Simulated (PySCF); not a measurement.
# Excitation energy of Po by level of theory

Po [Xe] 4f14 5d10 6s2 6p4 (3P) → Po [Xe] 4f14 5d10 6s2 6p3 6d1 (5D), as a difference of total energies. Calculation: PySCF 2.14, in aug-cc-pVQZ-DK3; the spin-free X2C one-electron Hamiltonian (Gaussian nucleus). Correlated levels: valence: [Xe] 4f14 5d10 frozen. The calculations carry no spin-orbit coupling.

| method | excitation energy (eV) |
| --- | --- |
| UHF | 5.863 |
| MP2 (valence) | 6.367 |
| SCS-MP2 (valence) | 6.556 |
| CCSD (valence) | 6.448 |
| CCSD(T) (valence) | 6.469 |

Q: How much does correlation contribute at CCSD(T) (valence)?

A: 6.469 − (5.863) = 0.606 eV, measured against UHF.

Spin-orbit coupling is strong in these open shells (close to jj coupling). The scalar numbers leave it out and a first-order estimate fails, so it can dominate the gap to the real levels.

The promoted electron is Rydberg-like, and one or two diffuse shells describe it only roughly, which tends to raise the upper state.
